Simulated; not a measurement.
Results of a calculation; reference values are marked as such.
Removal energies from the fermium ion Fm4+, [Rn] 5f(5/2: 6, 7/2: 4), by Delta-SCF beside the eigenvalue of the level emptied. Level of theory: Dirac Kohn-Sham, BLYP, spin-unpolarised, spherical densities, finite nucleus; Fermi nuclear charge, rms radius of each element as measured or else 0.836 A^(1/3) + 0.57 fm (a radial shooting solver on a logarithmic mesh with Libxc functionals). Sub-shells are occupied by j as written (lower j first in brackets).

| removed from | final configuration | Delta-SCF (eV) | -eigenvalue (eV) |
|---|---|---|---|
| 5f7/2 | [Rn] 5f(5/2: 6, 7/2: 3) | 58.500 | 49.720 |
| 5f5/2 | [Rn] 5f(5/2: 5, 7/2: 4) | 60.817 | 51.916 |
| 6p3/2 | [Hg] 5f(5/2: 6, 7/2: 4) 6p(1/2: 2, 3/2: 3) | 70.152 | 63.341 |
| 6p1/2 | [Hg] 5f(5/2: 6, 7/2: 4) 6p(1/2: 1, 3/2: 4) | 87.635 | 80.049 |

Timing: 5 timed runs behind this took 0.26 s of wall time each, on one thread (processor not recorded).
